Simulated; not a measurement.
## Nudged elastic band run: CH7PSSi

The input (input.yaml):

```yaml
crystal:
  periodic: [false, false, false]
  atoms:
    - { symbol: C, position_ang: [-0.578316, 1.396787, -0.276786] }
    - { symbol: Si, position_ang: [-0.408446, -0.437471, 0.070197] }
    - { symbol: P, position_ang: [1.526362, -1.060082, 1.076332] }
    - { symbol: S, position_ang: [-0.510936, -1.414392, -1.849993] }
    - { symbol: H, position_ang: [0.233909, 1.748519, -0.930792] }
    - { symbol: H, position_ang: [-0.539133, 1.967863, 0.663663] }
    - { symbol: H, position_ang: [-1.539927, 1.609533, -0.769816] }
    - { symbol: H, position_ang: [-1.513901, -0.90073, 0.966386] }
    - { symbol: H, position_ang: [1.384485, -0.124792, 2.150091] }
    - { symbol: H, position_ang: [2.327968, -0.182913, 0.282913] }
    - { symbol: H, position_ang: [-0.316663, -2.659323, -1.361596] }
basis:
  gaussian: { orbitals: def2-SVP }
hamiltonian:
  xc: pbe0
neb:
  order_check: false
  images: 5
  f_tol: 0.03
  max_iterations: 60
  final_atoms:
    - { symbol: C, position_ang: [-0.65940836, 1.55094242, -0.48754235] }
    - { symbol: Si, position_ang: [-1.21782493, -0.22719111, 0.01338895] }
    - { symbol: P, position_ang: [0.86802118, -0.69761461, 1.17106718] }
    - { symbol: S, position_ang: [-0.35080682, -1.27743411, -1.74997781] }
    - { symbol: H, position_ang: [0.30825798, 1.63732869, -1.00763272] }
    - { symbol: H, position_ang: [-0.65316339, 2.2184724, 0.39046977] }
    - { symbol: H, position_ang: [-1.43342386, 1.93686407, -1.17310581] }
    - { symbol: H, position_ang: [0.98674565, -2.08996358, 1.39489378] }
    - { symbol: H, position_ang: [1.1373404, -0.23918156, 2.49285229] }
    - { symbol: H, position_ang: [2.14000064, -0.45284964, 0.57828472] }
    - { symbol: H, position_ang: [-1.06033649, -2.41637397, -1.60209899] }
  initial_path:
    images:
      - { positions_ang: [[-0.578316, 1.396787, -0.276786], [-0.408446, -0.437471, 0.070197], [1.526362, -1.060082, 1.076332], [-0.510936, -1.414392, -1.849993], [0.233909, 1.748519, -0.930792], [-0.539133, 1.967863, 0.663663], [-1.539927, 1.609533, -0.769816], [-1.513901, -0.90073, 0.966386], [1.384485, -0.124792, 2.150091], [2.327968, -0.182913, 0.282913], [-0.316663, -2.659323, -1.361596]] }
      - { positions_ang: [[-0.56159949, 1.40619473, -0.285481], [-0.48036783, -0.40612268, 0.04047685], [1.39920671, -1.02798791, 1.08441259], [-0.51549776, -1.40261572, -1.86131438], [0.26344984, 1.75256934, -0.91987289], [-0.5485202, 1.99482592, 0.64921566], [-1.49942384, 1.67460981, -0.80817139], [-1.15331449, -1.11426597, 1.02530797], [1.29897682, -0.06518842, 2.15114861], [2.26422163, -0.22337488, 0.30178429], [-0.4017294, -2.64564522, -1.35690731]] }
      - { positions_ang: [[-0.54488298, 1.41560246, -0.294176], [-0.55228965, -0.37477436, 0.0107567], [1.27205142, -0.99589382, 1.09249318], [-0.52005952, -1.39083944, -1.87263575], [0.29299069, 1.75661969, -0.90895378], [-0.5579074, 2.02178883, 0.63476831], [-1.45892067, 1.73968663, -0.84652677], [-0.79272797, -1.32780193, 1.08422993], [1.21346864, -0.00558485, 2.15220623], [2.20047526, -0.26383675, 0.32065559], [-0.48679581, -2.63196745, -1.35221862]] }
      - { positions_ang: [[-0.52816646, 1.42501019, -0.302871], [-0.62421148, -0.34342604, -0.01896346], [1.14489612, -0.96379973, 1.10057377], [-0.52462128, -1.37906317, -1.88395713], [0.32253153, 1.76067003, -0.89803467], [-0.5672946, 2.04875175, 0.62032097], [-1.41841751, 1.80476344, -0.88488216], [-0.43214146, -1.5413379, 1.1431519], [1.12796046, 0.05401873, 2.15326384], [2.13672888, -0.30429863, 0.33952688], [-0.57186221, -2.61828967, -1.34752994]] }
      - { positions_ang: [[-0.57191376, 1.4669876, -0.36442811], [-0.82208263, -0.30468106, -0.00817932], [1.05260447, -0.87507135, 1.12407157], [-0.46668313, -1.34518681, -1.83929736], [0.31777368, 1.71955625, -0.93456735], [-0.59591753, 2.1053253, 0.5437039], [-1.42341962, 1.84879698, -0.98095671], [0.04082091, -1.72421313, 1.22706586], [1.13108711, -0.0437147, 2.26645999], [2.13781947, -0.35381563, 0.41911283], [-0.73468697, -2.55098444, -1.43238629]] }
      - { positions_ang: [[-0.61566106, 1.50896501, -0.42598523], [-1.01995378, -0.26593609, 0.00260481], [0.96031283, -0.78634298, 1.14756938], [-0.40874497, -1.31131046, -1.79463759], [0.31301583, 1.67844247, -0.97110004], [-0.62454046, 2.16189885, 0.46708684], [-1.42842174, 1.89283053, -1.07703126], [0.51378328, -1.90708835, 1.31097982], [1.13421375, -0.14144813, 2.37965614], [2.13891006, -0.40333263, 0.49869878], [-0.89751173, -2.4836792, -1.51724264]] }
      - { positions_ang: [[-0.65940836, 1.55094242, -0.48754235], [-1.21782493, -0.22719111, 0.01338895], [0.86802118, -0.69761461, 1.17106718], [-0.35080682, -1.27743411, -1.74997781], [0.30825798, 1.63732869, -1.00763272], [-0.65316339, 2.2184724, 0.39046977], [-1.43342386, 1.93686407, -1.17310581], [0.98674565, -2.08996358, 1.39489378], [1.1373404, -0.23918156, 2.49285229], [2.14000064, -0.45284964, 0.57828472], [-1.06033649, -2.41637397, -1.60209899]] }
```

Command:

```bash
$ dft run input.yaml --threads 2 --pin off --max-ram 3072MiB --backend cpu --events-out ev --progress --plain --runs-dir out
```

Output, in part (warnings, iteration lines, the closing report on the highest movable image, with atoms numbered from 0):

```
NEB end point (image 0): max|allowed force component| = 2.719e-3 eV/Å (the criterion of neb.relax_end_points is 1.000e-2)
NEB end point (image 6): max|allowed force component| = 1.862e-2 eV/Å (the criterion of neb.relax_end_points is 1.000e-2)
NEB iter   1: max|band force component| = 7.534e0 eV/Å  barrier→ = 4.0852 eV  barrier← = 2.5505 eV  Δτ_max = 0.2000 Å  (180 SCF iters)
NEB iter   2: max|band force component| = 2.773e0 eV/Å  barrier→ = 3.1999 eV  barrier← = 1.6651 eV  Δτ_max = 0.1980 Å  (139 SCF iters)
NEB iter   3: max|band force component| = 7.047e-1 eV/Å  barrier→ = 2.8027 eV  barrier← = 1.2680 eV  Δτ_max = 0.2000 Å  (139 SCF iters)
NEB iter   4: max|band force component| = 1.303e0 eV/Å  barrier→ = 2.7978 eV  barrier← = 1.2631 eV  CI = image 4  Δτ_max = 0.1969 Å  (138 SCF iters)
NEB iter   5: max|band force component| = 7.935e-1 eV/Å  barrier→ = 2.9786 eV  barrier← = 1.4439 eV  CI = image 4  Δτ_max = 0.1335 Å  (138 SCF iters)
NEB iter   6: max|band force component| = 7.265e-1 eV/Å  barrier→ = 2.9988 eV  barrier← = 1.4641 eV  CI = image 4  Δτ_max = 0.0477 Å  (134 SCF iters)
NEB iter   7: max|band force component| = 3.855e-1 eV/Å  barrier→ = 2.9934 eV  barrier← = 1.4587 eV  CI = image 4  Δτ_max = 0.0771 Å  (124 SCF iters)
NEB iter   8: max|band force component| = 1.349e-1 eV/Å  barrier→ = 2.9847 eV  barrier← = 1.4500 eV  CI = image 4  Δτ_max = 0.1205 Å  (122 SCF iters)
NEB iter   9: max|band force component| = 1.588e-1 eV/Å  barrier→ = 2.9784 eV  barrier← = 1.4437 eV  CI = image 4  Δτ_max = 0.0243 Å  (129 SCF iters)
NEB iter  10: max|band force component| = 6.349e-2 eV/Å  barrier→ = 2.9774 eV  barrier← = 1.4427 eV  CI = image 4  Δτ_max = 0.0487 Å  (121 SCF iters)
NEB iter  11: max|band force component| = 9.089e-2 eV/Å  barrier→ = 2.9775 eV  barrier← = 1.4428 eV  CI = image 4  Δτ_max = 0.0182 Å  (124 SCF iters)
NEB iter  12: max|band force component| = 4.727e-2 eV/Å  barrier→ = 2.9768 eV  barrier← = 1.4421 eV  CI = image 4  Δτ_max = 0.0242 Å  (114 SCF iters)
NEB iter  13: max|band force component| = 1.702e-2 eV/Å  barrier→ = 2.9766 eV  barrier← = 1.4419 eV  CI = image 4  Δτ_max = 0.0243 Å  (221 SCF iters)
NEB iter  14: max|band force component| = 5.597e-2 eV/Å  barrier→ = 2.9764 eV  barrier← = 1.4417 eV  CI = image 4  Δτ_max = 0.0244 Å  (27 SCF iters)
NEB iter  15: max|band force component| = 5.345e-2 eV/Å  barrier→ = 2.9762 eV  barrier← = 1.4415 eV  CI = image 4  Δτ_max = 0.0486 Å  (120 SCF iters)
NEB iter  16: max|band force component| = 3.209e-2 eV/Å  barrier→ = 2.9759 eV  barrier← = 1.4412 eV  CI = image 4  Δτ_max = 0.0444 Å  (124 SCF iters)
NEB iter  17: max|band force component| = 3.228e-2 eV/Å  barrier→ = 2.9758 eV  barrier← = 1.4410 eV  CI = image 4  Δτ_max = 0.0222 Å  (122 SCF iters)
NEB iter  18: max|band force component| = 2.737e-2 eV/Å  barrier→ = 2.9755 eV  barrier← = 1.4408 eV  CI = image 4  Δτ_max = 0.0222 Å  (124 SCF iters)
NEB iter  19: max|band force component| = 4.760e-2 eV/Å  barrier→ = 2.9753 eV  barrier← = 1.4406 eV  CI = image 4  Δτ_max = 0.0444 Å  (26 SCF iters)
NEB iter  20: max|band force component| = 1.747e-2 eV/Å  barrier→ = 2.9750 eV  barrier← = 1.4403 eV  CI = image 4  Δτ_max = 0.0290 Å  (121 SCF iters)
NEB iter  21: max|band force component| = 8.219e-2 eV/Å  barrier→ = 2.9746 eV  barrier← = 1.4399 eV  CI = image 4  Δτ_max = 0.0790 Å  (27 SCF iters)
NEB iter  22: max|band force component| = 1.840e-2 eV/Å  barrier→ = 2.9742 eV  barrier← = 1.4395 eV  CI = image 4  Δτ_max = 0.0487 Å  (130 SCF iters)
NEB iter  23: max|band force component| = 1.388e-1 eV/Å  barrier→ = 2.9736 eV  barrier← = 1.4389 eV  CI = image 4  Δτ_max = 0.0886 Å  (26 SCF iters)
NEB iter  24: max|band force component| = 4.683e-2 eV/Å  barrier→ = 2.9731 eV  barrier← = 1.4384 eV  CI = image 4  Δτ_max = 0.0597 Å  (128 SCF iters)
NEB iter  25: max|band force component| = 2.480e-2 eV/Å  barrier→ = 2.9728 eV  barrier← = 1.4381 eV  CI = image 4  Δτ_max = 0.1336 Å  (226 SCF iters)
NEB iter  26: max|band force component| = 4.344e-1 eV/Å  barrier→ = 2.9886 eV  barrier← = 1.4539 eV  CI = image 4  Δτ_max = 0.0683 Å  (30 SCF iters)
NEB iter  27: max|band force component| = 2.705e-1 eV/Å  barrier→ = 2.9764 eV  barrier← = 1.4416 eV  CI = image 4  Δτ_max = 0.1350 Å  (127 SCF iters)
NEB iter  28: max|band force component| = 3.549e-2 eV/Å  barrier→ = 2.9731 eV  barrier← = 1.4384 eV  CI = image 4  Δτ_max = 0.0187 Å  (127 SCF iters)
NEB iter  29: max|band force component| = 3.421e-2 eV/Å  barrier→ = 2.9733 eV  barrier← = 1.4386 eV  CI = image 4  Δτ_max = 0.0094 Å  (120 SCF iters)
NEB iter  30: max|band force component| = 1.032e-2 eV/Å  barrier→ = 2.9728 eV  barrier← = 1.4381 eV  CI = image 4  Δτ_max = 0.0000 Å  (241 SCF iters)
Total energy: -29129.60813435 eV, -1070.4933541800 hartree
Atom 0 at    -0.743447     1.582419    -0.492913 Å, force    -0.002985    -0.004708    -0.009806 eV/Å
Atom 1 at    -0.573065    -0.238270     0.005144 Å, force    -0.001407    -0.006593     0.008799 eV/Å
Atom 2 at     1.348063    -0.817892     1.087472 Å, force     0.005127     0.003428    -0.004776 eV/Å
Atom 3 at    -0.506672    -1.269244    -1.907386 Å, force     0.001554     0.009165    -0.004929 eV/Å
Atom 4 at     0.006988     1.854031    -1.253241 Å, force     0.000670     0.000583     0.000006 eV/Å
Atom 5 at    -0.618083     2.237795     0.382081 Å, force     0.000440    -0.003026     0.000216 eV/Å
Atom 6 at    -1.743702     1.754803    -0.920994 Å, force    -0.000169     0.002222    -0.000301 eV/Å
Atom 7 at     0.030240    -1.690407     1.108976 Å, force    -0.005489    -0.001778     0.000638 eV/Å
Atom 8 at     1.091264    -0.329616     2.391314 Å, force    -0.001538    -0.001804     0.001825 eV/Å
Atom 9 at     2.808163    -0.711134     1.082369 Å, force     0.004563    -0.000224     0.002019 eV/Å
Atom 10 at    -1.034348    -2.429485    -1.462222 Å, force    -0.000766     0.002733     0.006309 eV/Å
Dipole moment:     0.129681     0.100203     0.316736 e Å
```

The run converged. The band force fell under the threshold earlier too, but the program's further tests of the path sent the band on. Neighbouring images differ by up to 1.4 eV, so the band resolves the path poorly. A vibrational analysis at the climbing image gives one clearly imaginary mode, 1074i cm⁻¹: a first-order saddle point. The orbitals stay closed-shell, which can raise the energy where a bond breaks towards radicals; this wasn't checked here.

Final band (atoms are numbered from 1 in the order of the input):

```
image  path coordinate (Å)  energy (kJ/mol)  Si2–H8 (Å)  P3–H8 (Å)
    0                 0.00              0.0        1.50       3.05
    1                 0.72              4.9        1.50       2.95
    2                 1.44             37.7        1.50       2.60
    3                 2.16            154.7        1.56       2.05
    4                 2.88            286.8        1.92       1.58
    5                 3.90            160.9        2.85       1.41
    6                 4.92            148.1        3.20       1.42
```

Run time: 6 min on 2 threads of Arm Neoverse V1 (shared host), peak memory 0.24 GiB.
